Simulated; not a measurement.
The plutonium ion Pu+, 93 electrons, occupied as [Rn] 5f6 7s1.

All-electron calculation, scalar-relativistic Kohn-Sham, PBE, spin-polarised, spherical densities, point nucleus; open shells are filled with parallel spins first (spin-orbit coupling, left out, can overturn this in heavy ions). Program: a radial shooting solver on a logarithmic mesh with Libxc functionals.

Energy parts (eV):
| part | energy |
|---|---|
| total | -804668.09 |
| kinetic | 956865.88 |
| electron-nucleus | -2046287.35 |
| Hartree | 298112.90 |
| exchange-correlation | -13359.52 |

Orbitals (lengths in bohr, moments of r in powers of bohr; r(max) is where P^2 peaks; r(90%) holds 90 % of the orbital's charge):
| orbital | occ. | eigenvalue (eV) | r(90%) | <r> | r(max) | <r^2> |
|---|---|---|---|---|---|---|
| 1s up | 1 | -122415.9 | 0.0245 | 0.01320 | 0.007795 | 0.0002455 |
| 1s down | 1 | -122415.9 | 0.0245 | 0.01320 | 0.007795 | 0.0002455 |
| 2s up | 1 | -23080.66 | 0.0867 | 0.05542 | 0.04666 | 0.003660 |
| 2s down | 1 | -23080.65 | 0.0867 | 0.05542 | 0.04666 | 0.003660 |
| 2p up | 3 | -19009.59 | 0.0851 | 0.05200 | 0.04016 | 0.003317 |
| 2p down | 3 | -19009.58 | 0.0851 | 0.05200 | 0.04016 | 0.003317 |
| 3s up | 1 | -5870.908 | 0.210 | 0.1431 | 0.1323 | 0.02345 |
| 3s down | 1 | -5870.341 | 0.210 | 0.1430 | 0.1323 | 0.02345 |
| 3p up | 3 | -4747.610 | 0.221 | 0.1479 | 0.1357 | 0.02540 |
| 3p down | 3 | -4747.015 | 0.221 | 0.1479 | 0.1357 | 0.02540 |
| 3d up | 5 | -3809.963 | 0.208 | 0.1347 | 0.1110 | 0.02119 |
| 3d down | 5 | -3809.500 | 0.208 | 0.1347 | 0.1110 | 0.02119 |
| 4s up | 1 | -1517.804 | 0.442 | 0.3091 | 0.2942 | 0.1077 |
| 4s down | 1 | -1517.432 | 0.442 | 0.3091 | 0.2942 | 0.1078 |
| 4p up | 3 | -1151.450 | 0.482 | 0.3340 | 0.3157 | 0.1266 |
| 4p down | 3 | -1151.142 | 0.482 | 0.3341 | 0.3157 | 0.1266 |
| 4d up | 5 | -795.4118 | 0.512 | 0.3462 | 0.3185 | 0.1378 |
| 4d down | 5 | -795.0736 | 0.511 | 0.3462 | 0.3186 | 0.1378 |
| 4f up | 7 | -422.1573 | 0.526 | 0.3405 | 0.2755 | 0.1354 |
| 4f down | 7 | -421.6127 | 0.526 | 0.3404 | 0.2756 | 0.1353 |
| 5s up | 1 | -343.6978 | 0.902 | 0.6398 | 0.6085 | 0.4573 |
| 5s down | 1 | -341.8554 | 0.900 | 0.6382 | 0.6077 | 0.4551 |
| 5p up | 3 | -229.6550 | 1.03 | 0.7221 | 0.6778 | 0.5850 |
| 5p down | 3 | -227.1882 | 1.02 | 0.7198 | 0.6764 | 0.5814 |
| 5d up | 5 | -112.9563 | 1.23 | 0.8451 | 0.7640 | 0.8110 |
| 5d down | 5 | -109.8549 | 1.23 | 0.8420 | 0.7612 | 0.8055 |
| 6s up | 1 | -56.3023 | 2.01 | 1.413 | 1.292 | 2.232 |
| 6s down | 1 | -52.9915 | 2.03 | 1.424 | 1.296 | 2.268 |
| 6p up | 3 | -29.4555 | 2.56 | 1.765 | 1.556 | 3.513 |
| 6p down | 3 | -26.8113 | 2.60 | 1.792 | 1.570 | 3.622 |
| 7s up | 1 | -9.3627 | 5.36 | 3.714 | 3.267 | 15.46 |
| 5f up | 6 | -9.1529 | 2.29 | 1.393 | 0.9938 | 2.448 |
| 7s down | 0 | -7.8994 | 5.40 | 3.753 | 3.329 | 15.78 |
| 5f down | 0 | -5.9391 | 2.47 | 1.463 | 0.9913 | 2.783 |

The highest occupied level is 5f up at -9.153 eV. Spin moment in Bohr magnetons: 7. Summed over all electrons, <r^2> = 73.23 bohr^2, which gives a Langevin (diamagnetic) susceptibility term of -58 x 10^-6 cm^3/mol. The density falls to 0.001 e/bohr^3 at r = 4.54 bohr. For comparison, the ionisation energy in NIST's Atomic Spectra Database is 11.5 eV (semi-empirical). In exact Kohn-Sham theory the highest level is minus the ionisation energy, but local and semilocal functionals leave it too shallow, through self-interaction and a potential that decays too fast; potentials with the right tail come closer.

Run on one thread of a shared host, so times are rough (Arm Neoverse V2): 0.37 s of CPU time, 0.37 s wall, 15 iterations on 2686 mesh points.
